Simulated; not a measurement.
Trend from V2+ to Db2+: ionisation energy by Delta-SCF between NIST ground configurations, and size. Method: scalar-relativistic Kohn-Sham, PBE, spin-polarised, spherical densities, finite nucleus; open shells are filled with parallel spins first (spin-orbit coupling, left out, can overturn this in heavy ions); Fermi nuclear charge, rms radius of each element as measured or else 0.836 A^(1/3) + 0.57 fm; computed with a radial shooting solver on a logarithmic mesh with Libxc functionals.

| species | configuration | configuration of the ion | IE (eV) | NIST (eV) | kind | r at 0.001 e/bohr^3 (bohr) |
|---|---|---|---|---|---|---|
| V2+ | [Ar] 3d3 | [Ar] 3d2 | 29.885 | 29.311 | exp. | 3.13 |
| Nb2+ | [Kr] 4d3 | [Kr] 4d2 | 25.553 | 25.040 | semi-emp. | 3.62 |
| Ta2+ | [Xe] 4f14 5d3 | [Xe] 4f14 5d2 | 24.415 | 23 | theory | 3.73 |
| Db2+ | [Rn] 5f14 6d2 7s1 | [Rn] 5f14 6d2 | 25.218 | 23 | theory | 4.08 |

Reference values: NIST Atomic Spectra Database (exp. = measured, semi-emp. = semi-empirical, theory = theoretical value adopted there). Open shells are spherical and high-spin; term and fine-structure splittings are not resolved. Spin-orbit splitting is averaged out at the scalar-relativistic level.

Timing: 8 timed runs behind this took 0.12 to 0.35 s of wall time each (median 0.23 s), on one thread (processor not recorded).
